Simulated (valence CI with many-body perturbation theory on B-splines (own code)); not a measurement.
## Mc XXXIII in brief

Computed by relativistic CI+MBPT: five valence electrons over a frozen Dirac-Fock core [Xe] 4f14 5d10, a basis of 7 s, 7 p, 7 d, 7 f, 4 g, 2 h functions for each j, with the one-electron correlation potential Σ1, the two-electron term Σ2, the three-electron term Σ3, Breit, model QED; selected CI, second order for the rest (own B-spline code, finite nucleus).

No measured spectrum was set against this ion. As an estimate, large intervals hold to a few tenths of a per cent, small ones and those within an open d or f shell to about a per cent. Core correlation moves these levels by up to 19000 cm⁻¹, and in measured spectra 5 to 20 % of such shifts remained as error; rates that hang on mixing are uncertain with them. Among the levels kept, up to 370 cm⁻¹ of a level comes from second order outside the variational space, and about a tenth of that is noise between levels of different J, which matters for small intervals. The start configuration was taken from a lighter ion of the sequence.

Levels are named by their leading jj configuration (3d3/2^4 stands for four electrons in 3d with j = 3/2), which in mixed levels can hold well under half, so a name can repeat and another be missing.

Rates and lifetimes use the calculated energies. Strong lines usually hold to 10 to 20 %, long lifetimes can be off by a factor of two.

**Question.** What is the ground level?

**Answer.** (5f5/2^5) J=5/2, composition 35 % 5f5 4G° + 20 % 5f5 2F° + 18 % 5f5 6H°, g = 0.744.

**Question.** What is the ionisation energy?

**Answer.** 940.4 eV.

**Question.** Where does the other parity begin?

**Answer.** At (5f5/2^4 6s) J=7/2, 73721 cm⁻¹.

**Question.** Name the longest-lived excited levels whose lifetime is computed, and their main decay.

**Answer.** (5f5/2^3 5f7/2^2) J=21/2 at 177630 cm⁻¹ lives 35.1 s, mostly by M1 to (5f5/2^3 5f7/2^2) J=19/2; (5f5/2^4 5f7/2) J=11/2 at 93600 cm⁻¹ lives 212 ms, mostly by M1 to (5f5/2^4 5f7/2) J=9/2; (5f5/2^4 5f7/2) J=13/2 at 96937 cm⁻¹ lives 115 ms, mostly by M1 to (5f5/2^4 5f7/2) J=15/2. The lifetime of (5f5/2^4 5f7/2) J=15/2 is too uncertain to give, and may be longer.

**Question.** How well does LS coupling describe the low levels?

**Answer.** Among the lowest 20 levels the leading LS term, summed over configurations, holds 31 % on average. For single configurations the figures are 31 % in LS and 91 % in jj coupling. Terms mix most in the J = 9/2 level at 110690 cm⁻¹, where the leading one holds 17 %.

Timing: a run of the calculation behind this took 28 min of wall time on one thread of Arm Neoverse V1. The host was shared with other jobs.
